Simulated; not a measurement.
Reaction (substitution at a C–F bond): `NC(F)[SiH3]` + `N[SiH3]` → `NC([SiH3])N[SiH3]` + H–F

Program: an electronic-structure code. Geometries: PBE0-D4/def2-TZVP. ΔE: electronic, gas phase. CCSD(T)/CBS adds triple-zeta CCSD(T) − MP2 to the extrapolated MP2 energy (def2 sets, frozen cores). This one scheme is used for every species. Each species was taken in one conformer, which may not be the lowest.

`NC(F)[SiH3]`:

Z-matrix (Å, degrees):
```
C
F 1 1.424
Si 1 1.905 2 107.5
N 1 1.404 2 112.9 3 -123.3
H 1 1.095 2 104.9 3 118.2
H 3 1.484 1 110.0 2 45.0
H 3 1.488 1 108.0 2 -75.0
H 3 1.485 1 109.4 2 165.8
H 4 1.010 1 113.5 2 64.1
H 4 1.011 1 113.8 2 -62.9
```

`N[SiH3]`:

```xyz
7

N    -0.004    0.784    0.723
Si    0.085   -0.528   -0.385
H    -0.797    0.862    1.339
H     0.318    1.696    0.442
H    -0.186   -1.780    0.368
H    -0.872   -0.483   -1.531
H     1.457   -0.551   -0.955
```

`NC([SiH3])N[SiH3]`:

Cartesian coordinates in Å:
```
N -1.498 1.026 1.058
C -0.613 0.611 -0.028
Si -1.033 -1.161 -0.610
N 0.746 0.781 0.420
Si 2.147 -0.021 -0.170
H -2.460 1.093 0.749
H -1.455 0.367 1.828
H -0.849 1.280 -0.873
H -2.463 -1.113 -1.022
H -0.228 -1.645 -1.766
H -0.890 -2.103 0.532
H 0.871 1.689 0.851
H 1.963 -1.491 -0.035
H 3.281 0.444 0.669
H 2.480 0.243 -1.602
```

H–F:

Z-matrix (Å, degrees):
```
F
H 1 0.920
```

```tsv
species	CCSD(T)/CBS(def2) energy (Eh)
`NC(F)[SiH3]`	-485.21820
`N[SiH3]`	-346.80422
`NC([SiH3])N[SiH3]`	-731.62322
H–F	-100.39570
```

(1) Work out ΔE.

Largest T1 diagnostic among the species: 0.012.

## Answers

(1) ΔE = (-731.62322) + (-100.39570) − (-485.21820) − (-346.80422) = 0.00350 Eh = +2.2 kcal/mol.

The D4 term adds −4.2 kcal/mol with B3LYP and −2.4 kcal/mol with PBE0; it sums over pairs of atoms, weighted by their polarisabilities, and B3LYP, whose exchange is more repulsive, gets the larger term. From PBE to PBE0 (25 % exact exchange), in def2-TZVPP and without D4, ΔE moves by −1.0 kcal/mol.

B3LYP here is the variant with VWN-RPA as its local correlation; programs differ in this.

Wall-clock times of runs on species here (2 to 15 atoms): PBE0-D4/def2-TZVPP single point (4 runs), 0.15 to 8 s each on 2 to 4 threads, plus one NVIDIA H100 GPU for one of the runs; CCSD(T)/def2-TZVPP single point (4 runs), 0.25 s to 2.1 min each on 2 to 4 threads, plus one NVIDIA H100 GPU for one of the runs; PBE0-D4/def2-TZVP vibrational analysis (3 runs), 1.2 s to 2.5 min each on 2 to 4 threads; PBE0-D4/def2-TZVP relaxation (4 runs), 0.76 to 31 s each on 2 to 4 threads, plus one NVIDIA H100 GPU for one of the runs. They ran on various AMD EPYC and Arm Neoverse processors (where recorded). Some hosts and some GPUs were shared, and the program was a development build.
